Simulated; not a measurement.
Results at the PBE0-D4/def2-TZVP geometry: LUMO energy (B3LYP/def2-TZVPP) -0.76 eV; size of the dipole moment (ωB97M-V/def2-TZVPP) 2.27 D; HOMO–LUMO gap (PBE0/def2-TZVPP) 7.81 eV.

Q: Which molecule gave them?
A. `CC1(Cl)CBO1`
B. `[F][Al]1[NH]C[S]1`
C. `FC1NC[SiH2]S1`
D. `C=CB(Cl)CO`

A: A. The others give `C=CB(Cl)CO`: -2.25, 1.80, 5.62; `[F][Al]1[NH]C[S]1`: -1.02, 2.24, 6.42; `FC1NC[SiH2]S1`: -0.20, 2.37, 7.09.

B3LYP here is the variant with VWN-RPA as its local correlation; programs differ in this.

Wall times of runs on species here: PBE0-D4/def2-TZVP vibrational analysis (2 runs), 2.7 to 3.4 min each. They ran on 2 to 4 threads of Arm Neoverse V2. Shared hosts; development build.
